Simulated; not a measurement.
Se3+, 31 electrons, occupied as [Ar] 3d10 4s2 4p1.

All-electron calculation, Dirac Kohn-Sham, SOGGA, spin-unpolarised, spherical densities, finite nucleus; open shells fill j = l - 1/2 first; Fermi nuclear charge, rms radius 4.14 fm. Program: a radial shooting solver on a logarithmic mesh with Libxc functionals.

Energy parts (Ry):
total: -4851.84474
kinetic: 4968.25419
electron-nucleus: -11637.83557
Hartree: 1987.65766
exchange-correlation: -169.92102

Orbitals (lengths in bohr, moments of r in powers of bohr; <r^-3> diverges for s and p1/2):
orbital  occ.  eigenvalue (Ry)      <r>  <r^-3>
1s1/2       2        -920.7809  0.04410       -
2s1/2       2        -120.6593   0.1958       -
2p1/2       2        -108.5526   0.1686       -
2p3/2       4        -105.4862   0.1724    1177
3s1/2       2        -18.32135   0.5740       -
3p1/2       2        -14.17893   0.5822       -
3p3/2       4        -13.74668   0.5927   167.3
3d3/2       4         -6.59505   0.6241   20.52
3d5/2       6         -6.52885   0.6283   19.88
4s1/2       2         -3.61278    1.639       -
4p1/2       1         -2.69451    1.863       -
4p3/2       0         -2.65077    1.889   17.08

The highest occupied level is 4p1/2 at -36.661 eV. The electron density at the nucleus is 3.97e+04 e/bohr^3.

Cost: the calculation behind this took 0.13 s (wall time) on one thread (processor not recorded).
